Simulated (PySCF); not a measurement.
`InChI=1S/C5H10BFSi/c1-4-3-5(4)8(2)6-7/h3,5-6,8H,1-2H3/t5-,8+/m0/s1`

Molfile (atoms numbered from 1):
```
C5H10BFSi
     RDKit          3D

 18 18  0  0  0  0  0  0  0  0999 V2000
    2.4020    0.7629   -0.1240 C   0  0  0  0  0  0  0  0  0  0  0  0
    1.5450   -0.3570   -0.5156 C   0  0  0  0  0  0  0  0  0  0  0  0
    1.1434   -1.2783   -1.3315 C   0  0  0  0  0  0  0  0  0  0  0  0
    0.3876   -1.1996   -0.0165 C   0  0  2  0  0  0  0  0  0  0  0  0
   -1.3766   -0.5017    0.1061 Si  0  0  1  0  0  4  0  0  0  0  0  0
   -1.5191    0.2917    1.8426 C   0  0  0  0  0  0  0  0  0  0  0  0
   -1.6796    0.8075   -1.3438 B   0  0  0  0  0  0  0  0  0  0  0  0
   -2.6032    0.5926   -2.2588 F   0  0  0  0  0  0  0  0  0  0  0  0
    1.7952    1.6602    0.0020 H   0  0  0  0  0  0  0  0  0  0  0  0
    3.1673    0.9511   -0.8754 H   0  0  0  0  0  0  0  0  0  0  0  0
    2.8819    0.5468    0.8308 H   0  0  0  0  0  0  0  0  0  0  0  0
    1.2102   -1.8077   -2.2487 H   0  0  0  0  0  0  0  0  0  0  0  0
    0.6395   -1.9623    0.7237 H   0  0  0  0  0  0  0  0  0  0  0  0
   -2.2889   -1.6667    0.1120 H   0  0  0  0  0  0  0  0  0  0  0  0
   -0.8766    1.1630    1.9338 H   0  0  0  0  0  0  0  0  0  0  0  0
   -1.2285   -0.4121    2.6154 H   0  0  0  0  0  0  0  0  0  0  0  0
   -2.5354    0.6099    2.0557 H   0  0  0  0  0  0  0  0  0  0  0  0
   -1.0729    1.8063   -1.5193 H   0  0  0  0  0  0  0  0  0  0  0  0
  1  2  1  0
  2  3  2  0
  3  4  1  0
  4  5  1  0
  5  6  1  0
  5  7  1  0
  7  8  1  0
  4  2  1  0
  1  9  1  0
  1 10  1  0
  1 11  1  0
  3 12  1  0
  4 13  1  1
  5 14  1  1
  6 15  1  0
  6 16  1  0
  6 17  1  0
  7 18  1  0
M  END
```

The calculation used TDDFT LC-wPBE/def2-SVPD circular dichroism and optical rotation, one conformer, gas phase (PySCF). Geometry: GFN2-xTB.

The molecule is flexible and this is one conformer; a measurement averages over conformers.

Draw the ECD and absorption spectra from the lowest 8 states, each a Gaussian of half-width 0.35 eV at 1/e height.


```
E (eV)  λ (nm)  Δε (L mol⁻¹ cm⁻¹)  ε (L mol⁻¹ cm⁻¹)
  4.13     300              -0.33              74.1
  4.23     293              -0.68               154
  4.33     286              -1.21               274
  4.43     280              -1.84               412
  4.53     274              -2.43               528
  4.63     268              -2.90               578
  4.73     262              -3.39               549
  4.83     257              -4.35               466
  4.93     251              -6.29               384
  5.03     246              -9.30               343
  5.13     242             -12.68               354
  5.23     237             -14.96               398
  5.33     233             -14.52               468
  5.43     228             -10.35               595
  5.53     224              -2.47               847
  5.63     220              +8.09              1270
  5.73     216             +19.34              1830
  5.83     213             +28.47              2360
  5.93     209             +32.73              2660
  6.03     206             +30.81              2620
  6.13     202             +23.75              2310
  6.23     199             +14.49              1890
  6.33     196              +6.20              1540
  6.43     193              +0.82              1310
  6.53     190              -1.49              1180
  6.63     187              -1.94              1110
  6.73     184              -2.36              1090
  6.83     181              -4.45              1140
  6.93     179              -9.01              1300
  7.03     176             -15.51              1570
  7.13     174             -22.07              1880
  7.23     171             -26.22              2130
```
Δε uses R in velocity form, ε uses f in length form. Only the states computed contribute, so the short-wavelength end is incomplete.

The PySCF run behind this (18 atoms in its input) took 2 min on one thread of Arm Neoverse V1, with a peak memory of 0.98 GiB. The host was shared with other jobs.
